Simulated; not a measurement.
## Cost against result

Saddle point of CH7BOSe, closed shell (CH₅BO ([BH2][O][CH3]) + H₂Se → BH₃Se ([BH2][SeH]) + CH₄O ([CH3][OH]) (still joined by a long B–O bond); bonds formed: B1–Se7, O2–H6; bonds broken: H6–Se7; bonds weakened to dative contacts: B1–O2), PBE0-D4/def2-TZVP structure:

| atom | x (Å) | y (Å) | z (Å) |
| --- | --- | --- | --- |
| B1 | -0.9589 | 0.1190 | -0.4976 |
| O2 | -0.1336 | 0.0238 | 0.7387 |
| C3 | 0.6600 | -1.1415 | 0.8806 |
| H4 | -1.9829 | 0.7155 | -0.3476 |
| H5 | -0.9131 | -0.8393 | -1.2169 |
| H6 | 0.5632 | 1.0010 | 0.0623 |
| Se7 | 0.4453 | 1.6441 | -1.4488 |
| H8 | 1.2000 | -1.0740 | 1.8255 |
| H9 | 0.0217 | -2.0270 | 0.8880 |
| H10 | 1.3775 | -1.2365 | 0.0566 |
| H11 | -0.2792 | 2.8147 | -0.9407 |

Barriers are electronic and count from the start structure reached by relaxing down the imaginary mode.

Program: an electronic-structure code. Basis: as named in each row. Cores are frozen in the correlated methods. Filled d shells of the heavier atoms are correlated. The def2 sets are not built for correlating such inner shells, so the correlated values are less sure here. B3LYP uses VWN-RPA correlation. Extrapolation: Hartree–Fock as exp(−7.88 √X), correlation as X^−2.97.

Times are rough, for one single point on 8 threads of a shared host (Intel Xeon 6975P-C).

The estimate by CCSD(T) at an estimated basis limit (MP2 extrapolated from triple and quadruple zeta, plus CCSD(T) − MP2 in triple zeta) is 0.934 eV.

| method | basis | time (s) | barrier (eV) | method less estimate |
| --- | --- | --- | --- | --- |
| HF | STO-3G | under 1 | 1.225 | 0.291 |
| PBE-D4 | STO-3G | under 1 | 0.048 | -0.886 |
| SPW92 | def2-SVP | under 1 | 0.241 | -0.694 |
| PBE-D4 | def2-SVP | under 1 | 0.580 | -0.354 |
| B3LYP-D4 | 6-31G | under 1 | 0.842 | -0.092 |
| PBE0-D4 | def2-SVP | under 1 | 0.726 | -0.208 |
| SPW92 | def2-TZVPP | under 1 | 0.316 | -0.618 |
| PBE-D4 | def2-TZVPP | under 1 | 0.635 | -0.299 |
| BLYP-D4 | def2-TZVPP | under 1 | 0.887 | -0.048 |
| B3LYP-D4 | def2-TZVPP | under 1 | 0.981 | 0.047 |
| PBE0-D4 | def2-TZVPP | 1 | 0.771 | -0.163 |
| BHLYP-D4 | def2-TZVPP | 1 | 1.164 | 0.230 |
| r2SCAN-D4 | def2-TZVPP | 1 | 0.751 | -0.183 |
| CAM-B3LYP-D4 | def2-TZVPP | 1 | 1.030 | 0.096 |
| wB97M-V | def2-SVP | 1 | 0.906 | -0.029 |
| r2SCAN0-D4 | def2-TZVPP | 1 | 0.844 | -0.091 |
| RPA on PBE | def2-TZVPP | 2 | 0.945 | 0.011 |
| B2PLYP | def2-TZVPP | 2 | 0.987 | 0.053 |
| PBE-QIDH | def2-TZVPP | 2 | 0.841 | -0.093 |
| CCSD(T) | def2-SVP | 2 | 1.079 | 0.145 |
| wB97X-V | def2-TZVPP | 2 | 0.989 | 0.054 |
| wB97M-V | def2-TZVPP | 2 | 0.974 | 0.040 |
| B97M-V | def2-TZVPP | 2 | 1.000 | 0.065 |
| MP2 | def2-QZVPP | 8 | 0.813 | -0.121 |
| CCSD(T) | def2-TZVPP | 21 | 0.947 | 0.013 |

All methods are single points on the PBE0-D4 structures.

No T1 diagnostic of these runs exceeds 0.012.

Labels in which every atom is bracketed show which atoms are joined, not bond orders.
